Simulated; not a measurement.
Basis-set extrapolation for `C=CCOC(F)(F)F` (PBE0-D4/def2-TZVP geometry, frozen core). Multiplicity 1, RHF reference.

|  | def2-TZVPP | def2-QZVPP |
| --- | --- | --- |
| HF | -527.779587 | -527.802524 |
| MP2 correlation | -1.618203 | -1.751635 |
| CCSD(T) correlation | -1.708416 | not run |

Energies in hartree. Use E(X) = E(∞) + A·exp(−7.88·√X) for Hartree–Fock and E(X) = E(∞) + B·X^(−2.97) for correlation, with X = 3 and 4, and add CCSD(T) minus MP2 of the smaller set to the MP2 limit.

Problem. What is the CCSD(T) energy at the basis-set limit?

Solution. HF limit: -527.802524 + (-0.022937) × 0.13774 = -527.80568. MP2 limit: -1.751635 + (-0.133432) × 0.74074 = -1.85047. Higher-order term: -1.708416 − (-1.618203) = -0.09021. Total: -529.74636 hartree, 162.1 kcal/mol below CCSD(T)/def2-TZVPP.

Wall-clock time of a run on this molecule: PBE0-D4/def2-TZVP relaxation, 31 s. It ran on one NVIDIA H100 GPU, with 2 threads of AMD EPYC 7R13. Shared host and GPU; development build.
